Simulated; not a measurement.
Results of a calculation; reference values are marked as such.
Ac V, configuration [Xe] 4f14 5d9 6s2 6p5 7p1 (not the ground configuration).

Level of theory: scalar-relativistic Kohn-Sham, HCTH/407, spin-polarised, spherical densities, finite nucleus; open shells are filled with parallel spins first (spin-orbit coupling, left out, can overturn this in heavy ions); Fermi nuclear charge, rms radius 5.6697 fm (a radial shooting solver on a logarithmic mesh with Libxc functionals).

Energy parts (Ry):
part                        energy
total                  -51396.9892
kinetic                 59587.0323
electron-nucleus      -129060.1701
Hartree                 18989.7959
exchange-correlation     -913.6473

Orbitals (lengths in bohr, moments of r in powers of bohr; <r^-3> diverges for s and p1/2):
| orbital | occ. | eigenvalue (Ry) | <r^2> | <r^-3> |
|---|---|---|---|---|
| 1s up | 1 | -7865.386 | 0.0002875 | - |
| 1s down | 1 | -7865.381 | 0.0002875 | - |
| 2s up | 1 | -1456.383 | 0.004312 | - |
| 2s down | 1 | -1456.366 | 0.004312 | - |
| 2p up | 3 | -1224.940 | 0.003790 | 41300 |
| 2p down | 3 | -1224.924 | 0.003790 | 41300 |
| 3s up | 1 | -366.2664 | 0.02761 | - |
| 3s down | 1 | -366.2557 | 0.02761 | - |
| 3p up | 3 | -301.3918 | 0.02924 | 9894 |
| 3p down | 3 | -301.3803 | 0.02924 | 9894 |
| 3d up | 5 | -242.0396 | 0.02428 | 1133 |
| 3d down | 5 | -242.0247 | 0.02428 | 1133 |
| 4s up | 1 | -93.89045 | 0.1286 | - |
| 4s down | 1 | -93.87314 | 0.1286 | - |
| 4p up | 3 | -72.63507 | 0.1489 | 2558 |
| 4p down | 3 | -72.61818 | 0.1489 | 2558 |
| 4d up | 5 | -50.21213 | 0.1633 | 265.1 |
| 4d down | 5 | -50.19239 | 0.1633 | 265.1 |
| 4f up | 7 | -26.05750 | 0.1675 | 58.11 |
| 4f down | 7 | -26.03497 | 0.1673 | 58.14 |
| 5s up | 1 | -23.01812 | 0.5647 | - |
| 5s down | 1 | -22.93521 | 0.5640 | - |
| 5p up | 3 | -16.54222 | 0.7145 | 583.1 |
| 5p down | 3 | -16.44996 | 0.7135 | 584.4 |
| 5d up | 5 | -9.45379 | 1.006 | 48.79 |
| 5d down | 4 | -9.35381 | 1.004 | 48.91 |
| 6s up | 1 | -6.10035 | 2.565 | - |
| 6s down | 1 | -5.99306 | 2.581 | - |
| 6p up | 3 | -4.38272 | 3.547 | 115.1 |
| 6p down | 2 | -4.28962 | 3.637 | 112.5 |
| 6d up | 0 | -2.57253 | 6.281 | 7.777 |
| 6d down | 0 | -2.54148 | 6.358 | 7.173 |
| 7s up | 0 | -2.32210 | 10.94 | - |
| 7s down | 0 | -2.33001 | 9.383 | - |
| 7p up | 1 | -1.84317 | 15.01 | 27.39 |
| 7p down | 0 | -1.73586 | 10.52 | 43.35 |

The highest occupied level is 7p up at -25.078 eV. The configuration is held as typed, so some empty levels lie below it. The density falls to 0.001 e/bohr^3 at r = 4.54 bohr. The electron density at the nucleus is 5.306e+06 e/bohr^3 (large components only).

Timing: the calculation behind this took 0.43 s (wall time) on one thread (processor not recorded).
